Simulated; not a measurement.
Reactions of `[OH][Ga]([Cl])[O][SiH3]`.

Calculated with an electronic-structure code (gas phase, PBE0-D4/def2-TZVP geometries, no zero-point term in ΔE). CBS: MP2 limit from def2 TZ/QZ plus the TZ coupled-cluster correction, frozen cores. This one scheme is used for every species. DFT in def2-TZVPP. Elements past krypton have def2 core potentials. For Ga, Sn, Ta outer-core shells are correlated without core-valence functions, which leaves a few kJ/mol of doubt a bond. Scalar relativity is left out up to krypton. One conformer a species, not always the lowest.

```json
{"reaction": "`[OH][Ga]([Cl])[O][SiH3]` + `CC(C)CCO` → `C[CH](C)[Ga]([Cl])[O][SiH3]` + `OCCO`", "CCSD(T)/CBS(def2) (eV)": "?"}
{"reaction": "`[OH][Ga]([Cl])[O][SiH3]` + CH₃OH → `C[O][Ga]([OH])[Cl]` + silanol", "CCSD(T)/CBS(def2) (eV)": "0.18"}
{"reaction": "`[OH][Ga]([Cl])[O][SiH3]` + `C=NC=N` → `C=N/C=N/[SiH3]` + `[OH][Ga]([OH])[Cl]`", "CCSD(T)/CBS(def2) (eV)": "0.63"}
{"reaction": "`[OH][Ga]([Cl])[O][SiH3]` + `C[N](C)[Sn][F]` → `[OH][Ga]([F])[O][SiH3]` + `C[N](C)[Sn][Cl]`", "CCSD(T)/CBS(def2) (eV)": "0.06"}
{"reaction": "`[OH][Ga]([Cl])[O][SiH3]` + `CB[SiH2]O` → `CB[SiH](O)[SiH3]` + `[OH][Ga]([OH])[Cl]`", "CCSD(T)/CBS(def2) (eV)": "1.00"}
{"reaction": "`[OH][Ga]([Cl])[O][SiH3]` + `BO[SiH2]S[SiH3]` → `B[O][Ga]([Cl])[O][SiH3]` + `O[SiH2]S[SiH3]`", "CCSD(T)/CBS(def2) (eV)": "0.03"}
{"reaction": "`[OH][Ga]([Cl])[O][SiH3]` + HCl → `[SiH3]Cl` + `[OH][Ga]([OH])[Cl]`", "CCSD(T)/CBS(def2) (eV)": "?"}
{"reaction": "`[OH][Ga]([Cl])[O][SiH3]` + `CO[SiH2]SC` → `CO[SiH2]S[SiH3]` + `C[O][Ga]([OH])[Cl]`", "CCSD(T)/CBS(def2) (eV)": "0.89"}
{"reaction": "`[OH][Ga]([Cl])[O][SiH3]` + `CBN` → `CB(N)[SiH3]` + `[OH][Ga]([OH])[Cl]`", "CCSD(T)/CBS(def2) (eV)": "?"}
{"reaction": "`[OH][Ga]([Cl])[O][SiH3]` + `[NH2][Ta]([NH2])(=[O])[F]` → `[NH2][Ga]([Cl])[O][SiH3]` + `[NH2][Ta](=[O])([OH])[F]`", "CCSD(T)/CBS(def2) (eV)": "-0.40"}
```

Problem. Fill in the missing values. (Estimate.)

Solution. The calculation gave: `[OH][Ga]([Cl])[O][SiH3]` + `CC(C)CCO` → `C[CH](C)[Ga]([Cl])[O][SiH3]` + `OCCO`: +1.05 eV; `[OH][Ga]([Cl])[O][SiH3]` + HCl → `[SiH3]Cl` + `[OH][Ga]([OH])[Cl]`: +0.06 eV; `[OH][Ga]([Cl])[O][SiH3]` + `CBN` → `CB(N)[SiH3]` + `[OH][Ga]([OH])[Cl]`: +1.19 eV.

Largest T1 diagnostic: 0.020, for `[NH2][Ta](=[O])([OH])[F]`.

Wall-clock times of runs on species here (2 to 18 atoms): PBE0-D4/def2-TZVPP single point (27 runs), 0.2 to 12 s each on 2 to 4 threads, plus one NVIDIA H100 GPU for 4 of the runs; PBE0-D4/def2-TZVP relaxation (27 runs), 0.65 s to 3.2 min each on 2 to 4 threads, plus one NVIDIA H100 GPU for 8 of the runs; CCSD(T)/def2-TZVPP single point (27 runs), 0.25 s to 13 min each on 2 to 4 threads, plus one NVIDIA H100 GPU for 9 of the runs; PBE0-D4/def2-TZVP vibrational analysis (18 runs), 1.5 s to 3.9 min each on 2 to 4 threads, plus one NVIDIA H100 GPU for 4 of the runs. They ran on various AMD EPYC, Arm Neoverse and Intel Xeon processors (where recorded). Some hosts and some GPUs were shared, so the times are rough. The program was a development build.
